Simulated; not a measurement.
Isolated molecules relaxed with PBE0-D4/def2-TZVP; ΔE leaves out vibrations. CBS: MP2 limit from def2 TZ/QZ plus the TZ coupled-cluster correction, frozen cores. This one scheme is used for every species. Functionals use def2-TZVPP. B3LYP here is the variant with VWN-RPA as its local correlation; programs differ in this. HSE06 is defined as in plane-wave codes. For Ga, Se outer-core shells are correlated without core-valence functions, which leaves a few kJ/mol of doubt a bond. Scalar relativity is left out up to krypton. One conformer a species, not always the lowest.

Reaction (redistribution): `[CH3][Ga]([F])[F]` + `C[Se][AlH2]` → `C[Se][Ga]([F])[F]` + `[CH3][AlH2]`

| level | ΔE (kcal/mol) | difference from CCSD(T)/CBS |
| --- | --- | --- |
| LDA (SPW92) | 8.9 | 0.1 |
| PBE-D4 | 7.8 | -1.0 |
| revPBE-D4 | 7.4 | -1.4 |
| BLYP-D4 | 6.8 | -2.0 |
| r2SCAN-D4 | 7.6 | -1.2 |
| B97M-V | 6.6 | -2.2 |
| PBE0-D4 | 7.9 | -0.9 |
| B3LYP-D4 | 7.0 | -1.8 |
| r2SCANh-D4 | 7.7 | -1.1 |
| r2SCAN0-D4 | 7.8 | -1.0 |
| HSE06-D4 | 7.9 | -0.9 |
| BHLYP-D4 | 7.0 | -1.8 |
| CAM-B3LYP-D4 | 7.5 | -1.3 |
| ωB97X-V | 7.7 | -1.1 |
| ωB97M-V | 7.8 | -1.0 |
| B2PLYP | 7.7 | -1.1 |
| PBE | 8.0 | -0.8 |
| revPBE | 7.7 | -1.1 |
| BLYP | 7.3 | -1.5 |
| r2SCAN | 7.6 | -1.2 |
| PBE0 | 8.1 | -0.7 |
| B3LYP | 7.4 | -1.4 |
| r2SCANh | 7.7 | -1.1 |
| r2SCAN0 | 7.9 | -0.9 |
| BHLYP | 7.5 | -1.3 |
| CAM-B3LYP | 7.7 | -1.1 |
| LC-ωPBE | 8.3 | -0.5 |
| RPA@PBE/def2-TZVPP | 7.7 | -1.1 |
| HF/def2-SVP | 7.1 | -1.7 |
| MP2/def2-SVP | 7.8 | -1.0 |
| CCSD/def2-SVP | 7.5 | -1.3 |
| CCSD(T)/def2-SVP | 7.6 | -1.2 |
| HF/def2-TZVPP | 7.1 | -1.7 |
| SCS-MP2/def2-TZVPP | 8.0 | -0.8 |
| CCSD/def2-TZVPP | 8.0 | -0.8 |
| HF/def2-QZVPP | 7.0 | -1.8 |
| MP2/def2-QZVPP | 8.8 | 0.0 |
| HF/CBS(def2) | 7.0 | -1.8 |
| MP2/CBS(def2) | 9.2 | 0.4 |
| CCSD/CBS(def2) | 8.7 | -0.1 |
| CCSD(T)/CBS | 8.8 | 0 |

Largest T1 diagnostic among the species: 0.014.

In def2-TZVPP, CCSD(T) changes the Hartree–Fock value by +1.0 kcal/mol (the triples alone add +0.1 kcal/mol) and MP2 changes it by +1.4 kcal/mol. Leaving LDA and LC-ωPBE aside and taking each functional with its dispersion term where it has one, the values, not all of them listed here, spread over 1.7 kcal/mol, from B97M-V to PBE-QIDH. LDA lies +0.9 kcal/mol from PBE without D4. At CCSD(T), def2-SVP lies −1.2 kcal/mol from the extrapolated value and def2-TZVPP −0.7 kcal/mol.

CCSD(T)/CBS has its own doubt, a few kJ/mol and more with outer-core shells, so smaller differences from it don't rank the levels.

Wall-clock times of runs on species here (7 to 8 atoms): HSE06-D4/def2-TZVPP single point, 1.6 s on 2 threads; LC-wPBE/def2-TZVPP single point (3 runs), 2.2 to 3.4 s each on 2 to 4 threads; B3LYP-D4/def2-TZVPP single point (4 runs), 1.7 to 6.5 s each on 2 to 4 threads; r2SCAN0-D4/def2-TZVPP single point (4 runs), 2 to 7 s each on 2 to 4 threads; PBE0-D4/def2-TZVP relaxation (4 runs), 4.3 to 43 s each on 2 to 4 threads; CCSD(T)/def2-QZVPP single point (2 runs), 15 s to 6.2 min each on 2 threads, plus one NVIDIA H100 GPU for one of the runs. The processor was Arm Neoverse V1 (where recorded). Some hosts and some GPUs were shared, so the times are rough. The program was a development build.
